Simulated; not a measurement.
The aim was a calculation of CH₃Si, charge +1, singlet, at a GFN2-xTB geometry (a state made from the parent by changing its charge) with CCSD/6-31G** in the program.

Input for the program:
Input:
```yaml
crystal:
  periodic: [false, false, false]
  atoms:
    - {symbol: C, position_ang: [-1.13716140, 0.13829915, 0.00803847]}
    - {symbol: Si, position_ang: [0.58617086, -0.07128885, -0.00414358]}
    - {symbol: H, position_ang: [-1.81304633, -0.69659217, 0.17657780]}
    - {symbol: H, position_ang: [-1.59552052, 1.11113481, -0.15248302]}
    - {symbol: H, position_ang: [2.02514325, -0.24629361, -0.01431551]}
basis:
  gaussian:
    orbitals: 6-31G__.json
total_charge: 1
magnetization: {spin_polarized: false}
correlation: {method: MP2.5}
```
The basis file holds 6-31G** in the JSON format of the Basis Set Exchange.

Output, abridged:

```
Error: YAML parse error: error: line 14 column 23: unknown variant `MP2.5`, expected one of mp2, rpa, ccsd, ccsd_t, bccd, bccd_t, ccsdt, ccsdt_q, ccsdt_q_b, ccsdtq, fci, sc_nevpt2, fic_nevpt4_sd, fic_mrcisd_q, fic_mrcisd_q_relaxed
  --> <input>:14:23
   |
12 | total_charge: 1
13 | magnetization: {spin_polarized: false}
14 | correlation: {method: MP2.5}
   |                       ^ unknown variant `MP2.5`, expected one of mp2, rpa, ccsd, ccsd_t, bccd, bccd_t, ccsdt, ccsdt_q, ccsdt_q_b, ccsdtq, fci, sc_nevpt2, fic_nevpt4_sd, fic_mrcisd_q, fic_mrcisd_q_relaxed
```

Problem. Diagnose this run.

Solution. The input asks for MP2.5 (the mean of MP2 and MP3), a method of other programs that is not on the program's list and is not the CCSD that was intended. The program stops before any SCF cycle: `Error: YAML parse error: error: line 14 column 23: unknown variant 'MP2.5', expected one of mp2, rpa, ccsd, ccsd_t, bccd, bccd_t, ccsdt, ccsdt_q, ccsdt_q_b, ccsdtq, fci, sc_nevpt2, fic_nevpt4_sd, fic_mrcisd_q, fic_mrcisd_q_relaxed`. Mend: ccsd.
```diff
 magnetization: {spin_polarized: false}
-correlation: {method: MP2.5}
+correlation: {method: ccsd}
```
The mended run converges to -328.37155 Eh, with 6 core orbitals frozen, on a restricted Hartree–Fock reference (unrestricted orbitals would lower the mean-field energy).
